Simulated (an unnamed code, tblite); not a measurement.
Cost and result up the ladder for MoO(NMe2)3 (C₆H₁₈MoN₃O) (29 atoms). Charge 0, multiplicity 2. Geometry: r2SCAN-D4/def2-SVP.

```xyz
29

Mo    0.142    0.242   -0.802
O     0.282    0.535   -2.481
N    -0.756    1.679    0.181
C    -1.450    1.505    1.439
C    -0.696    3.063   -0.248
H    -0.945    2.047    2.264
H    -1.498    0.439    1.712
H    -2.490    1.889    1.383
H    -0.175    3.148   -1.214
H    -1.713    3.486   -0.374
H    -0.163    3.698    0.488
N     1.833   -0.263    0.050
C     1.948   -1.056    1.256
C     3.110    0.223   -0.434
H     2.602   -1.939    1.098
H     0.960   -1.419    1.578
H     2.387   -0.470    2.090
H     2.980    0.804   -1.361
H     3.612    0.872    0.312
H     3.799   -0.617   -0.657
N    -1.011   -1.311   -0.505
C    -0.535   -2.663   -0.728
C    -2.453   -1.213   -0.646
H    -0.983   -3.364    0.005
H     0.559   -2.713   -0.622
H    -0.796   -3.035   -1.740
H    -2.791   -0.180   -0.473
H    -2.793   -1.519   -1.656
H    -2.965   -1.869    0.087
```

The unnamed code on 2 threads of AMD EPYC 7R13 on a shared host and a share (18 GiB) of an NVIDIA H100 80GB HBM3; xTB runs through tblite. Times are rough, summed over both states, and most runs start from the orbitals of an earlier one. PBE0-D4/def2-TZVP serves as the yardstick here, not as an exact answer. The other state is a singlet.

In the def2 sets Mo takes a core potential; there is no spin–orbit coupling. The xTB rows come from tblite. LC-ωPBE has ω = 0.4 bohr⁻¹. Single mean-field runs in def2-TZVP are fitted with def2-universal-jkfit. No other spin state of charge 0 was run.

Raw xTB energies of ions are shifted by several eV, and xTB has no spin-polarisation term.

```tsv
level	functions	vertical IE (eV)	difference from PBE0-D4/def2-TZVP (eV)
GFN2-xTB	67	9.88	3.38
GFN1-xTB	85	10.81	4.31
LC-ωPBE/def2-TZVP	458	6.91	0.40
PBE-D4/def2-TZVP (with forces)	458	5.99	-0.51
PBE0-D4/def2-TZVP	458	6.50	0.00
```

Task: Estimate how long each takes.

Result: PBE-D4/def2-TZVP (with forces) 8.5 s; PBE0-D4/def2-TZVP 10 s; LC-ωPBE/def2-TZVP 12 s. On shared hardware such times vary by a factor of up to 3.
